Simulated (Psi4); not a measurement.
Here is a job for Psi4.
```
memory 2 GB

molecule mol {
0 1
  B    -0.000000   -0.000000   -0.000000
  I     1.991499   -0.348370   -0.596705
  I    -0.739465   -0.878003    1.767991
  I    -1.252034    1.226373   -1.171285
}

set basis sto-3g
set reference rks
set scf_type pk

energy('b3lyp')
print_variables()
```

**Question.** What does this run give for the total energy, number of basis functions, nuclear repulsion energy, dipole moment?

**Answer.** 
| Item | Result |
|---|---|
| total energy | -20583.1575 Eh |
| number of basis functions | 86 |
| nuclear repulsion energy | 1420.9569 Eh |
| dipole moment | 0.00 D |
